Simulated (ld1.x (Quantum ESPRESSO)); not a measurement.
## Building the TM potential for Ru (Z = 44) (PBE, scalar-relativistic).

Input for ld1.x (Quantum ESPRESSO) 7.5:

```
&input
   title='Ru', zed=44., rel=1, dft='PBE', iswitch=3,
   config='[Kr] 4d7 5s0 5p1',
   nld=3, rlderiv=1.90, eminld=-8.0, emaxld=5.0, deld=0.04
 /
 &inputp
   pseudotype=2, tm=.true., lloc=2,
   nlcc=.true.,
   file_pseudopw='Ru.UPF', file_wfcaegen='ae.wfc', file_wfcncgen='nc.wfc', file_beta='beta', file_chi='chi'
 /
3
4S  1  0   2.00   0.00  1.40  1.40  0.0
4P  2  1   6.00   0.00  1.25  1.25  0.0
4D  3  2   7.00   0.00  1.75  1.75  0.0
 &test
   configts(1)='4s2 4p6 4d7 5s0 5p1'
 /
```

Command:

```bash
ld1.x < Ru.in > Ru.out
```

The program printed (shortened: banner, matrices, multipoles, cross overlaps and the repeated all-electron block are left out):

```
Program LD1 v.7.5
     --------------------------- All-electron run ----------------------------

     Ru
     scalar relativistic calculation

     atomic number is 44.00
     dft =PBE   lsd =0 sic =0 latt =0  beta=0.20 tr2=1.0E-14
     Exchange-correlation= PBE
                           (   1   4   3   4   0   0   0)
     mesh =1233 r(mesh) = 101.06970 a.u. xmin = -7.00 dx = 0.01250
     1 Ry =  13.60569312 eV, c = 137.03599908

     n l     nl                  e(Ry)          e(Ha)          e(eV)
     1 0     1S 1( 2.00)     -1612.5019      -806.2510    -21939.2066
     2 0     2S 1( 2.00)      -231.9401      -115.9700     -3155.7056
     2 1     2P 1( 6.00)      -207.7363      -103.8682     -2826.3966
     3 0     3S 1( 2.00)       -40.9395       -20.4698      -557.0104
     3 1     3P 1( 6.00)       -32.9853       -16.4927      -448.7884
     4 0     4S 1( 2.00)        -5.7321        -2.8660       -77.9887
     4 1     4P 1( 6.00)        -3.5316        -1.7658       -48.0496
     3 2     3D 1(10.00)       -20.1883       -10.0942      -274.6763
     4 2     4D 1( 7.00)        -0.4972        -0.2486        -6.7651
     5 0     5S 1( 0.00)        -0.3910        -0.1955        -5.3201
     5 1     5P 1( 1.00)        -0.1265        -0.0632        -1.7207

     final scf error:  1.9E-15 reached in  32 iterations

     Etot =   -9061.256214 Ry,   -4530.628107 Ha, -123284.671360 eV

     Ekin =    9370.247640 Ry,    4685.123820 Ha,  127488.713883 eV
     Encl =  -21853.865054 Ry,  -10926.932527 Ha, -297336.981471 eV
     Eh   =    3689.012367 Ry,    1844.506184 Ha,   50191.570194 eV
     Exc  =    -266.651168 Ry,    -133.325584 Ha,   -3627.973966 eV

     normalization and overlap integrals

     s(1S/1S) =  1.000000  <r> =   0.0334  <r2> =    0.0015  r(max) =   0.0216
     s(2S/2S) =  1.000000  <r> =   0.1457  <r2> =    0.0250  r(max) =   0.1229
     s(2P/2P) =  1.000000  <r> =   0.1270  <r2> =    0.0197  r(max) =   0.0981
     s(3S/3S) =  1.000000  <r> =   0.4027  <r2> =    0.1856  r(max) =   0.3600
     s(3P/3P) =  1.000000  <r> =   0.4030  <r2> =    0.1888  r(max) =   0.3555
     s(4S/4S) =  1.000000  <r> =   1.0192  <r2> =    1.1779  r(max) =   0.9193
     s(4P/4P) =  1.000000  <r> =   1.1287  <r2> =    1.4618  r(max) =   0.9785
     s(3D/3D) =  1.000000  <r> =   0.3841  <r2> =    0.1767  r(max) =   0.3022
     s(4D/4D) =  1.000000  <r> =   1.6718  <r2> =    3.4769  r(max) =   1.2102
     s(5S/5S) =  1.000000  <r> =   3.2891  <r2> =   12.4996  r(max) =   2.6934
     s(5P/5P) =  1.000000  <r> =   4.9149  <r2> =   28.6450  r(max) =   3.7747

     ------------------------ End of All-electron run ------------------------

     --------------------- Generating NC pseudopotential ---------------------

      Generating local pot.: lloc=2, matching radius rcloc =   1.7500

      Computing core charge for nlcc:

       r > 0.66 : true rho core
       r < 0.66 : rho core = a sin(br)/r    a=  33.54  b=   4.07

      Integrated core pseudo-charge :   7.95

      Wfc   4S  rcut= 1.406  Using Troullier-Martins method

      Wfc   4P  rcut= 1.241  Using Troullier-Martins method

     ------------------- End of pseudopotential generation -------------------

     Computing logarithmic derivative in   1.90996
     Computing logarithmic derivative in   1.90996
     Computing the partial wave expansion
     R is outside the sphere for l=    0 j= 0.00
     R is outside the sphere for l=    1 j= 0.00
       no projector for channel:   2

     ---------------------- Testing the pseudopotential ----------------------

     Ru
     scalar relativistic calculation

     atomic number is 44.00   valence charge is 16.00
     dft =PBE   lsd =0 sic =0 latt =0  beta=0.20 tr2=1.0E-14
     mesh =1233 r(mesh) = 101.06970 xmin = -7.00 dx = 0.01250

     n l     nl             e AE (Ry)        e PS (Ry)    De AE-PS (Ry)
     1 0     4S   1( 2.00)       -5.73207       -5.73208        0.00001
     2 1     4P   1( 6.00)       -3.53158       -3.53163        0.00005
     3 2     4D   1( 7.00)       -0.49723       -0.49723        0.00000
     2 0     5S   1( 0.00)       -0.39102       -0.40240        0.01138  !
     3 1     5P   1( 1.00)       -0.12647       -0.12624       -0.00023

     eps = 1.1E-15  iter = 16

     Etot =   -9061.256214 Ry,   -4530.628107 Ha, -123284.671360 eV
     Etotps =  -208.097550 Ry,    -104.048775 Ha,   -2831.311408 eV

     Ekin =      65.180901 Ry,      32.590451 Ha,     886.831339 eV
     Encl =    -401.204395 Ry,    -200.602198 Ha,   -5458.663884 eV
     Ehrt =     158.470169 Ry,      79.235084 Ha,    2156.096488 eV
     Ecxc =     -40.997535 Ry,     -20.498768 Ha,    -557.799881 eV
     (Ecc =     -18.586395 Ry,      -9.293197 Ha,    -252.880786 eV)
     Epseu=      10.453310 Ry,       5.226655 Ha,     142.224530 eV

     ---------------------- End of pseudopotential test ----------------------
```

ld1.x takes every shell without a wave as core, so the model core holds the 5p electrons as well and exchange and correlation see them twice. This cancels in the reference configuration, but the file is broken for other ones, and its errors say nothing about a proper core correction.

Generation and configuration tests took about 1.3 s on one core of a shared server CPU.

Transferability test of the new file with ld1.x, input:

```
&input
   title='Ru', zed=44., rel=1, dft='PBE', iswitch=2,
   config='[Kr] 4d7 5s0 5p1'
 /
 &test
   file_pseudo='Ru.UPF', nconf=8,
   configts(1)='4s2 4p6 4d7 5s0 5p1',
   configts(2)='4s2 4p6 4d7 5s1 5p0',
   configts(3)='4s2 4p6 4d7 5s0 5p0',
   configts(4)='4s2 4p6 4d6 5s0 5p0',
   configts(5)='4s2 4p6 4d7 5s0.5 5p0',
   configts(6)='4s2 4p6 4d4 5s0 5p0',
   configts(7)='4s2 4p6 4d6 5s1 5p0',
   configts(8)='4s2 4p6 4d7.5 5s0.5 5p0'
 /
```

```bash
ld1.x < Ru.test.in > Ru.test.out
```

Pseudopotential blocks of its output, shortened (energy terms left out):

```
     ---------------------- Testing the pseudopotential ----------------------

     n l     nl             e AE (Ry)        e PS (Ry)    De AE-PS (Ry)
     1 0     4S   1( 2.00)       -5.73207       -5.73208        0.00001
     2 1     4P   1( 6.00)       -3.53158       -3.53163        0.00005
     3 2     4D   1( 7.00)       -0.49723       -0.49723        0.00000
     2 0     5S   1( 0.00)       -0.39102       -0.40240        0.01138  !
     3 1     5P   1( 1.00)       -0.12647       -0.12624       -0.00023

     eps = 5.1E-15  iter = 20

     Etot =   -9061.256214 Ry,   -4530.628107 Ha, -123284.671360 eV
     Etotps =  -208.097548 Ry,    -104.048774 Ha,   -2831.311376 eV

     ---------------------- End of pseudopotential test ----------------------

          ---------------------- Testing the pseudopotential ----------------------

     n l     nl             e AE (Ry)        e PS (Ry)    De AE-PS (Ry)
     1 0     4S   1( 2.00)       -5.61314       -5.60593       -0.00721  !
     2 1     4P   1( 6.00)       -3.41149       -3.40570       -0.00579  !
     3 2     4D   1( 7.00)       -0.38235       -0.37813       -0.00422
     2 0     5S   1( 1.00)       -0.31159       -0.32025        0.00866  !
     3 1     5P   1( 0.00)       -0.06706       -0.07129        0.00423

     eps = 5.4E-15  iter = 11

     Etot =   -9061.510603 Ry,   -4530.755302 Ha, -123288.132501 eV
     Etotps =  -208.360972 Ry,    -104.180486 Ha,   -2834.895450 eV
     dEtot_ae =      -0.254389 Ry
     dEtot_ps =      -0.263425 Ry,   Delta E=       0.009035 Ry

     ---------------------- End of pseudopotential test ----------------------

          ---------------------- Testing the pseudopotential ----------------------

     n l     nl             e AE (Ry)        e PS (Ry)    De AE-PS (Ry)
     1 0     4S   1( 2.00)       -6.15718       -6.16333        0.00615  !
     2 1     4P   1( 6.00)       -3.95809       -3.96383        0.00574  !
     3 2     4D   1( 7.00)       -0.92189       -0.92760        0.00570  !
     2 0     5S   1( 0.00)       -0.77142       -0.79506        0.02364  !
     3 1     5P   1( 0.00)       -0.44984       -0.46655        0.01671  !

     eps = 5.3E-15  iter = 13

     Etot =   -9060.974636 Ry,   -4530.487318 Ha, -123280.840289 eV
     Etotps =  -207.808721 Ry,    -103.904360 Ha,   -2827.381685 eV
     dEtot_ae =       0.281579 Ry
     dEtot_ps =       0.288827 Ry,   Delta E=      -0.007248 Ry

     ---------------------- End of pseudopotential test ----------------------

          ---------------------- Testing the pseudopotential ----------------------

     n l     nl             e AE (Ry)        e PS (Ry)    De AE-PS (Ry)
     1 0     4S   1( 2.00)       -7.09306       -7.09794        0.00488
     2 1     4P   1( 6.00)       -4.88131       -4.88628        0.00497
     3 2     4D   1( 6.00)       -1.77401       -1.77966        0.00565  !
     2 0     5S   1( 0.00)       -1.40128       -1.43488        0.03360  !
     3 1     5P   1( 0.00)       -0.98924       -1.00834        0.01910  !

     eps = 2.5E-15  iter = 19

     Etot =   -9059.637961 Ry,   -4529.818980 Ha, -123262.653900 eV
     Etotps =  -206.466239 Ry,    -103.233119 Ha,   -2809.116287 eV
     dEtot_ae =       1.618253 Ry
     dEtot_ps =       1.631309 Ry,   Delta E=      -0.013055 Ry

     ---------------------- End of pseudopotential test ----------------------

          ---------------------- Testing the pseudopotential ----------------------

     n l     nl             e AE (Ry)        e PS (Ry)    De AE-PS (Ry)
     1 0     4S   1( 2.00)       -5.87273       -5.87220       -0.00053
     2 1     4P   1( 6.00)       -3.67244       -3.67251        0.00007
     3 2     4D   1( 7.00)       -0.64088       -0.64175        0.00087
     2 0     5S   1( 0.50)       -0.53337       -0.54957        0.01621  !
     3 1     5P   1( 0.00)       -0.24815       -0.25745        0.00930  !

     eps = 5.2E-15  iter = 20

     Etot =   -9061.300168 Ry,   -4530.650084 Ha, -123285.269375 eV
     Etotps =  -208.144271 Ry,    -104.072136 Ha,   -2831.947083 eV
     dEtot_ae =      -0.043953 Ry
     dEtot_ps =      -0.046724 Ry,   Delta E=       0.002770 Ry

     ---------------------- End of pseudopotential test ----------------------

          ---------------------- Testing the pseudopotential ----------------------

     n l     nl             e AE (Ry)        e PS (Ry)    De AE-PS (Ry)
     1 0     4S   1( 2.00)       -9.34080       -9.34093        0.00014
     2 1     4P   1( 6.00)       -7.08572       -7.08673        0.00100
     3 2     4D   1( 4.00)       -3.81315       -3.81584        0.00270
     2 0     5S   1( 0.00)       -2.89250       -2.95599        0.06350  !
     3 1     5P   1( 0.00)       -2.32348       -2.34569        0.02221  !

     eps = 8.7E-15  iter = 10

     Etot =   -9054.115645 Ry,   -4527.057823 Ha, -123187.518967 eV
     Etotps =  -200.934357 Ry,    -100.467179 Ha,   -2733.851206 eV
     dEtot_ae =       7.140569 Ry
     dEtot_ps =       7.163190 Ry,   Delta E=      -0.022621 Ry

     ---------------------- End of pseudopotential test ----------------------

          ---------------------- Testing the pseudopotential ----------------------

     n l     nl             e AE (Ry)        e PS (Ry)    De AE-PS (Ry)
     1 0     4S   1( 2.00)       -6.43449       -6.42461       -0.00988  !
     2 1     4P   1( 6.00)       -4.22270       -4.21541       -0.00729  !
     3 2     4D   1( 6.00)       -1.13202       -1.12772       -0.00430
     2 0     5S   1( 1.00)       -0.86537       -0.88393        0.01856  !
     3 1     5P   1( 0.00)       -0.51463       -0.52063        0.00600  !

     eps = 7.9E-15  iter = 16

     Etot =   -9060.767382 Ry,   -4530.383691 Ha, -123278.020454 eV
     Etotps =  -207.621762 Ry,    -103.810881 Ha,   -2824.837974 eV
     dEtot_ae =       0.488833 Ry
     dEtot_ps =       0.475786 Ry,   Delta E=       0.013046 Ry

     ---------------------- End of pseudopotential test ----------------------

          ---------------------- Testing the pseudopotential ----------------------

     n l     nl             e AE (Ry)        e PS (Ry)    De AE-PS (Ry)
     1 0     4S   1( 2.00)       -5.50515       -5.50447       -0.00068
     2 1     4P   1( 6.00)       -3.30795       -3.30757       -0.00038
     3 2     4D   1( 7.50)       -0.30249       -0.30246       -0.00003
     2 0     5S   1( 0.50)       -0.27921       -0.29026        0.01105  !
     3 1     5P   1( 0.00)       -0.05202       -0.06000        0.00799  !

     eps = 5.2E-15  iter = 17

     Etot =   -9061.533934 Ry,   -4530.766967 Ha, -123288.449923 eV
     Etotps =  -208.378259 Ry,    -104.189130 Ha,   -2835.130649 eV
     dEtot_ae =      -0.277719 Ry
     dEtot_ps =      -0.280711 Ry,   Delta E=       0.002992 Ry

     ---------------------- End of pseudopotential test ----------------------
```
